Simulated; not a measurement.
Program: an electronic-structure code. Geometries: PBE0-D4/def2-TZVP. ΔE: electronic, gas phase. CBS: MP2 limit from def2 TZ/QZ plus the TZ coupled-cluster correction, frozen cores. Functionals use def2-TZVPP. B3LYP here is the variant with VWN-RPA as its local correlation; programs differ in this. For Br outer-core shells are correlated without core-valence functions, which leaves a few kJ/mol of doubt a bond. Scalar relativity is left out up to krypton. One conformer a species, not always the lowest. Close contacts that the SMILES don't draw, and that count in the energies: Br···B 2.32 Å in `BCBr`.

Reaction (redistribution): `[NH2][Al]([OH])[Br]` + `BCC[SiH3]` → `[NH2][Al]([OH])[CH2][SiH3]` + `BCBr`

```
             level  ΔE (kJ/mol)  difference from CCSD(T)/CBS
            PBE-D4        115.2                        -15.7
         r2SCAN-D4        127.9                         -3.0
           PBE0-D4        126.2                         -4.7
          B3LYP-D4        128.4                         -2.5
           ωB97X-V        133.7                          2.8
           ωB97M-V        128.9                         -2.0
            B2PLYP        130.9                          0.0
               PBE        115.6                        -15.3
            r2SCAN        128.0                         -2.9
              PBE0        126.6                         -4.3
             B3LYP        129.0                         -1.9
     HF/def2-TZVPP        160.4                         29.5
    MP2/def2-TZVPP        131.6                          0.7
SCS-MP2/def2-TZVPP        133.3                          2.4
   CCSD/def2-TZVPP        134.3                          3.4
CCSD(T)/def2-TZVPP        128.4                         -2.5
     HF/def2-QZVPP        160.3                         29.4
    MP2/def2-QZVPP        133.0                          2.1
SCS-MP2/def2-QZVPP        135.0                          4.1
      HF/CBS(def2)        160.2                         29.3
     MP2/CBS(def2)        134.1                          3.2
    CCSD/CBS(def2)        136.8                          5.9
       CCSD(T)/CBS        130.9                            0
```

Largest T1 diagnostic among the species: 0.011.

In def2-TZVPP, CCSD(T) changes the Hartree–Fock value by −32.0 kJ/mol (the triples alone add −5.9 kJ/mol) and MP2 changes it by −28.8 kJ/mol. From PBE to PBE0 (25 % exact exchange), in def2-TZVPP and without D4, ΔE moves by +11.0 kJ/mol.

CCSD(T)/CBS has its own doubt, a few kJ/mol and more with outer-core shells, so smaller differences from it don't rank the levels.

Wall-clock times of runs on species here (7 to 13 atoms): PBE-D4/def2-TZVPP single point (4 runs), 0.95 to 3.2 s each; r2SCAN-D4/def2-TZVPP single point (4 runs), 1.6 to 6 s each; B97M-V/def2-TZVPP single point (3 runs), 3 to 11 s each; wB97M-V/def2-TZVPP single point (4 runs), 3.6 to 17 s each; PBE0-D4/def2-TZVP relaxation (4 runs), 7.5 to 36 s each; PBE0-D4/def2-TZVP vibrational analysis (3 runs), 34 s to 3.4 min each. They ran on 2 to 4 threads of various AMD EPYC and Arm Neoverse processors (where recorded). Some hosts were shared, so the times are rough. The program was a development build.
